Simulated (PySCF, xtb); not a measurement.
B(Cl)3(OH2) (BCl3H2O), SMILES ClB(Cl)Cl.O (of its parts, which are bonded in the computed structure), neutral, multiplicity 1.

Harmonic wavenumbers (cm⁻¹) from GFN2-xTB (xtb) at its own minimum, in rising order: 127, 170, 177, 183, 247, 247, 337, 420, 521, 576, 750, 758, 1393, 3401, 3403.

Problem. What does PBE-D3(BJ)/def2-SVP in PySCF 2.14.0 give at its own minimum? (Estimate from the structure and the level; the computed values follow.)

Solution. 191, 194, 209, 280, 289, 295, 424, 558, 638, 670, 911, 956, 1528, 3517, 3605. Paired by order, the mean absolute difference is 104 cm⁻¹ and the zero-point energies are 18.2 and 20.4 kcal/mol.
